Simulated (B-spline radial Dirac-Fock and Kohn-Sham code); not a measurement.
Auger decay of the M1 hole in Sg³⁺

System: the Sg³⁺ ion, 1s2 2s2 2p6 3s2 3p6 3d10 4s2 4p6 4d10 4f14 5s2 5p6 5d10 5f14 6s2 6p6 6d3 (predicted ground configuration).

Input of the calculation (task.json; shells as n, l, electrons):

```json
{"items": [{
  "Z": 106,
  "q": 3,
  "cfg": [[1, 0, 2], [2, 0, 2], [2, 1, 6], [3, 0, 2], [3, 1, 6], [3, 2, 10], [4, 0, 2], [4, 1, 6], [4, 2, 10], [4, 3, 14], [5, 0, 2], [5, 1, 6], [5, 2, 10], [5, 3, 14], [6, 0, 2], [6, 1, 6], [6, 2, 3]],
  "A": 269,
  "rrms": 5.9666,
  "do": ["binding", "quiet", "decay"],
  "holes": ["K", "L1", "L2", "L3", "M1", "M2", "M3", "M4", "M5", "N1", "N2", "N3", "N4", "N5", "N6", "N7"]
}]}
```

Run with: `python xray_run.py task.json out`

These are calculated numbers from a radial atomic solver; the model is a relativistic independent-particle model: LDA orbitals of the hole state, radiative multipoles to third order, Auger rates from the Coulomb interaction with a continuum orbital, Dirac-Fock energies. Kinetic energies are configuration averages from the vacuum level; the two-hole energies are estimated from single-hole states.

```
transition  kinetic energy (eV)  width (meV)  share (%)
   M1-M3N2                50.49         1030        4.8
   M1-M2O3                50.54          424        2.0
   M1-M2O4                195.8          258        1.2
   M1-M2O5                217.5          313        1.5
   M1-M4N1                548.9          576        2.7
   M1-M3N3                591.5          421        2.0
   M1-M5N1                891.1          755        3.6
   M1-M3N5               1030.2          598        2.8
   M1-M4N3               1312.7          289        1.4
   M1-M3N6               1487.4         4190       19.7
   M1-M3N7               1514.8         4850       22.8
   M1-M5N3               1655.2          293        1.4
   M1-M3O1               1698.8          226        1.1
   M1-M4N5               1752.2          187        0.9
   M1-M3O2               1796.9          251        1.2
   M1-M5N4               2001.6          225        1.1
   M1-M5N5               2095.9          286        1.3
   M1-M4N6               2213.8          211        1.0
   M1-M4N7               2237.4          216        1.0
   M1-M3O6               2279.6          479        2.2
   M1-M3O7               2283.7          539        2.5
   M1-M5N6               2552.5          282        1.3
   M1-M5N7               2581.2          383        1.8
   M1-N1N5               4954.3          221        1.0
```

Coster-Kronig rates are the weakest part of this model and often come out 1.5 to 2.5 times too large. The listed channels hold 82 % of the non-radiative rate. Summed by principal shells, of 21.3 eV in all: MMN 71.8 %, MMO 16.8 %, MNN 6.6 %, MNO 2.4 %, MMP 2.0 %, MNP 0.3 %.
